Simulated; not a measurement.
Mn XVIII, 8 electrons, occupied as [He] 2s2 2p3.75 3d0.25 (fractional occupations, a model configuration). Method: scalar-relativistic Kohn-Sham, OLYP, spin-polarised, spherical densities, point nucleus; open shells are filled with parallel spins first; computed with a radial shooting solver on a logarithmic mesh with Libxc functionals.

Normalised radial functions P(r) = r R(r), r in bohr:

r           2s up   2p up
0.004343   0.3187  0.0101
0.004858   0.3511  0.0124
0.005434   0.3861  0.0153
0.006078   0.4239  0.0189
0.006798   0.4643  0.0233
0.007543   0.5043  0.0283
0.008437   0.5499  0.0348
0.009437   0.5977  0.0428
0.01056    0.6476  0.0526
0.01171    0.6952  0.0636
0.0131     0.7473  0.0779
0.01465    0.7993  0.0953
0.01639    0.8501  0.1163
0.01833    0.8983  0.1416
0.02034    0.9390  0.1696
0.02275    0.9767  0.2054
0.02545    1.0054  0.2480
0.02846    1.0225  0.2983
0.03158    1.0249  0.3529
0.03533    1.0100  0.4210
0.03951    0.9732  0.4997
0.0442     0.9109  0.5898
0.04943    0.8196  0.6918
0.05485    0.7062  0.7973
0.06135    0.5512  0.9220
0.06862    0.3613  1.0572
0.07676    0.1372  1.2008
0.08517   -0.0988  1.3389
0.09526   -0.3778  1.4889
0.1066    -0.6744  1.6345
0.1192    -0.9770  1.7691
0.1333    -1.2714  1.8847
0.1479    -1.5232  1.9676
0.1654    -1.7548  2.0228
0.1851    -1.9291  2.0353
0.207     -2.0321  1.9996
0.2297    -2.0555  1.9211
0.2569    -1.9999  1.7887
0.2873    -1.8651  1.6122
0.3214    -1.6633  1.4013
0.3595    -1.4142  1.1697
0.3989    -1.1617  0.9502
0.4461    -0.8911  0.7242
0.499     -0.6437  0.5226
0.5582    -0.4353  0.3550
0.6193    -0.2836  0.2333
0.6927    -0.1654  0.1380
0.7748    -0.0882  0.0750
0.8667    -0.0426  0.0371
0.9694    -0.0184  0.0165
1.076     -0.0075  0.0070
1.203     -0.0025  0.0024
1.346     -0.0007  0.0007
1.505     -0.0002  0.0002
1.67      0.0000  0.0000
1.868     0.0000  0.0000
2.089     0.0000  0.0000

2s up: eigenvalue -1397.0 eV, 1 radial node at r = 0.0816 bohr, <r> = 0.265 bohr, 90 % of the charge inside 0.407 bohr. 2p up: eigenvalue -1304.1 eV, 0 radial nodes, <r> = 0.231 bohr, 90 % of the charge inside 0.374 bohr.

The run behind this needed 0.09 s (wall time) on one thread (processor not recorded).
